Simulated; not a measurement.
Input (PBE0/6-31G*):

Input:
```yaml
crystal:
  periodic: [false, false, false]
  atoms:
    - {symbol: Mg, position_ang: [-0.00000000, -0.00000000, -0.73115577]}
    - {symbol: F, position_ang: [0.00000000, 0.00000000, 0.97487436]}
basis:
  gaussian:
    orbitals: 6-31G*
hamiltonian:
  xc: {name: PBE0}
total_charge: 1
```

End of the output:

```
WARN dft: RAYON_NUM_THREADS=1 ignored (pool sized by the plan → 1); use --threads N
Functional definition: PBE0
integrals: 0.01 GiB planned
334 factors; their error is unknown
mean field: 0.07 GiB planned
mean field evaluation 1: about -8131.4917 eV, gradient 1.0e2 eV
mean field evaluation 2: about -7878.2136 eV, gradient 2.3e2 eV
mean field evaluation 4: about -8148.2891 eV, gradient 2.2e0 eV
mean field evaluation 8: about -8148.3036 eV, gradient 1.2e-1 eV
mean field evaluation 16: about -8148.3754 eV, gradient 5.2e-6 eV
mean field -8148.37541817 eV, -299.4472734504 hartree, gradient 5.2e-6 eV, S^2 0.000000; 0 other end points of the search recorded, 0 dependent functions left out
reference -8148.37545706 eV, -299.4472748796 hartree; 10, 10 occupied and 24, 24 virtual orbitals, 334 factors
Total energy: -8148.37545706 eV, -299.4472748796 hartree
```
